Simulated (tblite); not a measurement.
Species: C7H13B.
Numbering: `[CH3:1]/[CH:2]=[CH:3]/[CH:4]=[CH:5]/[B:6]([CH3:7])[CH3:8]` (hydrogens: H9, H10, H11 on C1; H12 on C2; H13 on C3; H14 on C4; H15 on C5; H16, H17, H18 on C7; H19, H20, H21 on C8)

Computed with GFN2-xTB (tblite), gas phase: L-BFGS steps from a force-field or distance-geometry start until the largest atomic force falls under 0.01 eV/Å.

Step 29: E = -619.9195 eV
```
atom  x, y, z in Å  |  force x, y, z in eV/Å
C1      4.2252    0.2106    0.1805    0.006   0.011   0.009
C2      2.8295   -0.0133   -0.2967   -0.078  -0.039  -0.015
C3      1.7315    0.3399    0.3747   -0.084   0.007   0.004
C4      0.3921    0.0100   -0.0465    0.003  -0.021   0.037
C5     -0.7216    0.3664    0.6163    0.013   0.007  -0.028
B6     -2.1668   -0.0332    0.2265    0.122   0.011  -0.005
C7     -2.4778   -1.5404   -0.1338    0.003  -0.008   0.008
C8     -3.3226    1.0361    0.1362    0.010  -0.021   0.020
H9      4.3651    1.2371    0.5085    0.010   0.069   0.052
H10     4.9509   -0.0112   -0.5960    0.002   0.016  -0.048
H11     4.4317   -0.4401    1.0297    0.036  -0.012   0.048
H12     2.7207   -0.5289   -1.2397   -0.007  -0.071  -0.050
H13     1.8138    0.8668    1.3184    0.053   0.010  -0.026
H14     0.3065   -0.5703   -0.9595    0.033   0.014   0.071
H15    -0.5778    0.9989    1.4913   -0.032  -0.028  -0.053
H16    -3.5380   -1.7781   -0.1375   -0.029  -0.018  -0.028
H17    -1.9774   -2.2411    0.5322    0.002   0.009  -0.016
H18    -2.0962   -1.7499   -1.1330    0.003  -0.011  -0.007
H19    -4.1622    0.7581    0.7703   -0.034   0.014   0.012
H20    -3.7087    1.0508   -0.8827   -0.036   0.044   0.011
H21    -3.0266    2.0487    0.3952    0.004   0.019   0.003
```

Step 30: E = -619.9212 eV
```
atom  x, y, z in Å  |  force x, y, z in eV/Å
C1      4.2235    0.2126    0.1802   -0.004   0.015   0.019
C2      2.8285   -0.0156   -0.2984   -0.052  -0.049  -0.024
C3      1.7304    0.3394    0.3716   -0.045   0.015  -0.003
C4      0.3914    0.0048   -0.0444    0.014  -0.030   0.040
C5     -0.7192    0.3652    0.6201    0.005   0.019  -0.029
B6     -2.1627   -0.0332    0.2282    0.062   0.007   0.006
C7     -2.4773   -1.5391   -0.1357   -0.001  -0.019  -0.012
C8     -3.3198    1.0357    0.1386   -0.007  -0.004   0.011
H9      4.3549    1.2391    0.5138    0.025   0.054   0.034
H10     4.9540   -0.0042   -0.5948   -0.031   0.028  -0.021
H11     4.4287   -0.4389    1.0299    0.043  -0.009   0.026
H12     2.7187   -0.5363   -1.2379    0.006  -0.085  -0.064
H13     1.8181    0.8748    1.3094    0.026   0.011  -0.005
H14     0.3004   -0.5837   -0.9507    0.054   0.007   0.047
H15    -0.5686    1.0038    1.4883   -0.054  -0.012  -0.027
H16    -3.5382   -1.7736   -0.1463   -0.028  -0.013  -0.003
H17    -1.9805   -2.2451    0.5276   -0.005   0.018  -0.009
H18    -2.0964   -1.7484   -1.1349    0.023  -0.003  -0.021
H19    -4.1597    0.7572    0.7731   -0.017   0.013   0.008
H20    -3.7082    1.0523   -0.8796   -0.029   0.029   0.013
H21    -3.0269    2.0499    0.3961    0.014   0.007   0.014
```

Step 31: E = -619.9224 eV
```
atom  x, y, z in Å  |  force x, y, z in eV/Å
C1      4.2219    0.2145    0.1804   -0.017   0.015   0.020
C2      2.8268   -0.0180   -0.3001   -0.009  -0.047  -0.024
C3      1.7290    0.3393    0.3691    0.012   0.012  -0.009
C4      0.3910    0.0006   -0.0422    0.019  -0.027   0.035
C5     -0.7175    0.3647    0.6223   -0.007   0.020  -0.024
B6     -2.1588   -0.0331    0.2293   -0.015  -0.001   0.003
C7     -2.4769   -1.5381   -0.1374   -0.004  -0.018  -0.029
C8     -3.3177    1.0353    0.1406   -0.016   0.012   0.005
H9      4.3485    1.2413    0.5180    0.023   0.021   0.014
H10     4.9551    0.0013   -0.5943   -0.056   0.038   0.005
H11     4.4273   -0.4382    1.0304    0.040   0.004  -0.003
H12     2.7178   -0.5431   -1.2378    0.014  -0.079  -0.045
H13     1.8210    0.8805    1.3030    0.008   0.012   0.005
H14     0.2970   -0.5930   -0.9437    0.062  -0.008   0.018
H15    -0.5634    1.0070    1.4859   -0.061   0.010   0.000
H16    -3.5388   -1.7701   -0.1522   -0.014  -0.006   0.011
H17    -1.9827   -2.2472    0.5243   -0.008   0.018  -0.001
H18    -2.0959   -1.7472   -1.1366    0.030   0.001  -0.024
H19    -4.1579    0.7565    0.7752    0.000   0.012   0.005
H20    -3.7081    1.0535   -0.8772   -0.020   0.018   0.017
H21    -3.0266    2.0506    0.3971    0.019  -0.005   0.020
```

**Question.** Estimate the geometry and energy of step 32. (The exact step hangs on the optimiser's Hessian estimate; all steps are aligned on step 31, rigid shifts and turns removed.)

**Answer.** E = -619.9233 eV, largest force 0.079 eV/Å
```
atom  x, y, z in Å  |  force x, y, z in eV/Å
C1      4.2202    0.2162    0.1810   -0.026   0.012   0.013
C2      2.8252   -0.0208   -0.3019    0.031  -0.037  -0.016
C3      1.7280    0.3395    0.3671    0.057   0.002  -0.010
C4      0.3910   -0.0032   -0.0398    0.018  -0.017   0.025
C5     -0.7163    0.3647    0.6236   -0.019   0.015  -0.015
B6     -2.1560   -0.0330    0.2300   -0.077  -0.009  -0.006
C7     -2.4767   -1.5376   -0.1393   -0.007  -0.009  -0.037
C8     -3.3162    1.0351    0.1422   -0.018   0.021   0.002
H9      4.3442    1.2436    0.5215    0.012  -0.013  -0.003
H10     4.9549    0.0061   -0.5939   -0.064   0.043   0.019
H11     4.4271   -0.4377    1.0308    0.032   0.017  -0.027
H12     2.7174   -0.5499   -1.2387    0.020  -0.063  -0.008
H13     1.8234    0.8850    1.2982   -0.001   0.011   0.004
H14     0.2959   -0.6002   -0.9379    0.062  -0.023  -0.003
H15    -0.5609    1.0095    1.4841   -0.062   0.027   0.017
H16    -3.5395   -1.7676   -0.1563    0.002  -0.002   0.016
H17    -1.9845   -2.2484    0.5218   -0.009   0.014   0.003
H18    -2.0949   -1.7464   -1.1385    0.029   0.004  -0.021
H19    -4.1566    0.7561    0.7770    0.011   0.011   0.005
H20    -3.7085    1.0548   -0.8751   -0.013   0.010   0.019
H21    -3.0260    2.0511    0.3983    0.021  -0.013   0.024
```

The energy changes by -0.0010 eV. The first-order estimate −F·Δx gives -0.0013 eV and the mean of the old and new forces, exact on a quadratic surface, -0.0010 eV. The step makes an angle of 70° with the force vector and moves no atom by more than 0.009 Å.

What follows is the cost of the whole relaxation. On Arm Neoverse N1, one thread, no GPU, shared host, this took 1.6 s of wall time.
